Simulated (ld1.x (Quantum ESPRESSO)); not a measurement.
Cutoff test, Mg, TM semilocal

magnesium (Mg), norm-conserving Troullier–Martins (semilocal form), made with ld1.x (Quantum ESPRESSO) 7.5 (LDA (PZ), scalar-relativistic). Core [He], reference 2s2 2p6 3s1.75 3p0.25. Waves: 2p (bound): rc 0.70 bohr; 3d channel at 0.15 Ry: rc 0.70 bohr; 2s (bound): rc 0.90 bohr. Local part: the s channel. Core correction: none.

Occupied shells without a wave of their own: 3p, 3s. They enter only through the test configuration that unscreens the potential.

The pseudo-atom Hamiltonian at the reference potential is diagonalised in spherical Bessel functions j_l(qr) that vanish at 20 bohr, with q² up to the cutoff. All-electron valence levels (Ry): 2p -3.4731, 3p -0.1172, 2s -5.8672, 3s -0.3717.

**Question.** How do the lowest levels (Ry) of each channel move with the cutoff, and are there ghosts?

**Answer.**

| cutoff (Ry) | p #1 | p #2 | p #3 | d #1 | s #1 | s #2 | Σ f·Δε (mRy) |
| --- | --- | --- | --- | --- | --- | --- | --- |
| 8 | -0.5184 | -0.0075 | 0.0843 | 0.0424 | -4.5709 | -0.2759 | 20529.5 |
| 15 | -0.8554 | -0.0275 | 0.0671 | 0.0424 | -5.4583 | -0.3389 | 16617.2 |
| 25 | -1.2323 | -0.0452 | 0.0568 | 0.0423 | -5.7955 | -0.3701 | 13622.4 |
| 35 | -1.5705 | -0.0589 | 0.0508 | 0.0423 | -5.8346 | -0.3760 | 11501.4 |
| 50 | -1.9737 | -0.0732 | 0.0456 | 0.0423 | -5.8383 | -0.3766 | 9070.0 |
| 70 | -2.4257 | -0.0877 | 0.0412 | 0.0423 | -5.8535 | -0.3769 | 6323.3 |
| 100 | -2.9535 | -0.1029 | 0.0373 | 0.0423 | -5.8651 | -0.3775 | 3129.0 |
| 140 | -3.2853 | -0.1118 | 0.0352 | 0.0423 | -5.8662 | -0.3776 | 1133.4 |
| 180 | -3.4219 | -0.1154 | 0.0345 | 0.0423 | -5.8668 | -0.3776 | 311.4 |
| 260 | -3.4724 | -0.1168 | 0.0342 | 0.0423 | -5.8672 | -0.3776 | 7.2 |
| 400 | -3.4736 | -0.1168 | 0.0341 | 0.0423 | -5.8673 | -0.3776 | 0.0 |

Result: no extra level below or beside the all-electron valence levels (p, d, s tested); the semilocal form is local in each channel, so this says nothing of the separable form that plane-wave codes build from it; 10 mRy is reached at 260 Ry and 1 mRy at over 300 Ry.

Time and hardware: the run behind this took 0.88 s of wall time on one thread (processor not recorded).
